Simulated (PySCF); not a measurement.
Zero-point energy (kcal/mol) of eight boron compounds: PBE-D3(BJ) beside PBE0-D3(BJ), computed with PySCF for isolated molecules in the bases named; differences from unrounded values. The eight are the first of their class met in an unordered collection, after screening for sound electronic states; none was chosen by its value. Each level has its own optimised geometry.

```csv
molecule,basis,PBE0-D3(BJ),PBE-D3(BJ),difference
"boric acid (BH₃O₃), SMILES OB(O)O",def2-SVP,30.83,29.63,-1.20
"C2H6BNO2, SMILES O(B(N)O)C=C",def2-SVP,59.01,56.96,-2.06
"C₂H₇BFNO, SMILES B(NCC)(O)F",def2-SVP,66.68,64.44,-2.24
"C₂H₄BF₂N, SMILES C=C(F)B(N)F",def2-SVP,43.46,41.93,-1.53
"C₂H₆BF₂N, SMILES CCNB(F)F",def2-SVP,59.13,57.18,-1.94
"C4H4BNO, SMILES N#CC1=CCB1O",def2-SVP,48.46,46.64,-1.82
"1-hydroxyboretane (C₃H₇BO), SMILES OB1CCC1",def2-SVP,63.19,61.07,-2.12
"C4H6BF, SMILES C#CB(C)CF",def2-SVP,56.07,54.15,-1.93
```

PBE-D3(BJ) lies below PBE0-D3(BJ) in 8 and above it in 0 of the eight; the mean signed difference is -1.85 and the largest -2.24 kcal/mol.
